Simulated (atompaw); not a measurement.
**Pseudopotential generation for Re (Z = 75): PAW (atompaw), PBE, scalar-relativistic.**

Input for atompaw 4.2.0.5:

```
Re 75
GGA-PBE scalarrelativistic loggrid 2001 logderivrange -9 5 351
6 6 5 4 0 0
6 0 1
6 1 0
5 2 5
0 0 0
c
c
c
c
v
v
c
c
c
v
v
c
c
v
v
3
2.35 2.25 1.60 2.30
n
n
y
-0.15
n
y
0.65
n
custom rrkj gramschmidtortho besselshape
4 -0.5 vpsmatchnc
1.45
2.35
1.30
2.00
2.35
2.35
0.60
0.60
PWSCFOUT
UPFDX 0.0125d0 UPFXMIN -7.d0 UPFZMESH 75.d0
END
```

Command:

```bash
atompaw < Re.input > Re.log
```

Resulting log (summary file):

```
[... start of the log left out ...]
         rc =    2.3591780013915855
        irc =         1486
   rc_shape =    2.2642851434291624
    rc_vloc =    1.6082364609300566
    rc_core =    2.3112446404695830
   Vloc: VPS match (norm-conservation) with l= 4;e=  -5.0000E-01
   Projector type: RRKJ pseudization + Gram-Schmidt ortho.
   Bessel compensation charge shape zeroed at   2.2643E+00

 Number of basis functions     8
 No.   n  nodes  l      Energy         Cp coeff         Occ
  1    5    4    0   -0.6837202E+01  0.1000000E+01  0.2000000E+01
  2    6    5    0   -0.9322190E+00  0.6765387E+00  0.1000000E+01
  3    5    3    1   -0.4028557E+01  0.1000000E+01  0.6000000E+01
  4    6    4    1   -0.5121595E+00 -0.1083104E+00  0.0000000E+00
  5    5    2    2   -0.9512370E+00  0.1000000E+01  0.5000000E+01
  6  999    3    2   -0.1500000E+00 -0.7951027E-01  0.0000000E+00
  7    4    0    3   -0.3680036E+01  0.1000000E+01  0.1400000E+02
  8  999    1    3    0.6500000E+00 -0.2038434E-02  0.0000000E+00

 Eigenvalues of overlap operator (in the basis of projectors):
    1       -5.69274136E-01
    2        6.65967184E-03
    3        1.71056483E-01
    4        2.06865769E+00
    5        2.31299220E+00
    6        4.37181119E+01
    7        1.27467398E+02
    8        2.15495719E+03

The overlap operator has at least one negative eigenvalue!
It might be not positive definite...
Program is stopping.
This probably means that your projectors are too similar
or that your PAW basis is incomplete.
Advice: try to change your input parameters (f.i. : reference energies).
```

The run stopped because the overlap operator built from these waves and projectors is not positive definite.

The run took about 22 s on one core of a shared server CPU.
